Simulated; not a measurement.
Consider the redistribution: `N[PH][Zn][F]` + `[SiH3]S` → `[F][ZnH]` + `NPS[SiH3]`.

Gas-phase electronic energies from the program, PBE0-D4/def2-TZVP geometries. CCSD(T)/CBS is the MP2 limit (def2-TZVPP, def2-QZVPP) plus CCSD(T) − MP2 in def2-TZVPP, frozen cores. DFT in def2-TZVPP. Scalar relativity is left out up to krypton. Each species was taken in one conformer, which may not be the lowest.

(1) Is it downhill or uphill in electronic energy at CCSD(T)/CBS, and by how much? (Best estimate.)

(2) What do these levels give: CAM-B3LYP-D4, ωB97X-V, CCSD(T)/def2-SVP, MP2/def2-TZVPP, SCS-MP2/def2-TZVPP, MP2/CBS(def2)? (Best estimate.)

(3) What do rigid-rotor, harmonic-oscillator terms from PBE0-D4/def2-TZVP frequencies (298.15 K, 1 bar) make of the CCSD(T)/CBS value? (Best estimate.)

Largest T1 diagnostic among the species: 0.018.

## Answers

(1) Computed: Downhill: ΔE = -0.10 eV.

(2) The program gave: CAM-B3LYP-D4 -0.13, ωB97X-V -0.13, CCSD(T)/def2-SVP -0.07, MP2/def2-TZVPP -0.20, SCS-MP2/def2-TZVPP -0.18, MP2/CBS(def2) -0.16 eV.

(3) Computed: ΔZPE = 0.00 eV, ΔH = -0.11 eV, ΔS = -24 J/(mol·K), ΔG = -0.04 eV.

At CCSD(T), def2-SVP lies +0.03 eV from the extrapolated value and def2-TZVPP −0.05 eV. Leaving LDA and LC-ωPBE aside and taking each functional with its dispersion term where it has one, the values, not all of them listed here, spread over 0.08 eV, from B97M-V to B2PLYP. LDA lies −0.08 eV from PBE without D4.

Wall times of runs on species here (3 to 10 atoms): CCSD(T)/def2-SVP single point (2 runs), 0.45 to 4.2 s each; LC-wPBE/def2-TZVPP single point (3 runs), 0.91 to 4.3 s each; MP2/def2-QZVPP single point (2 runs), 5.5 to 30 s each; CCSD(T)/def2-TZVPP single point (2 runs), 8 s to 4.5 min each. They ran on 2 threads of various AMD EPYC, Arm Neoverse and Intel Xeon processors (where recorded). Some hosts were shared, so the times are rough. The program was a development build.
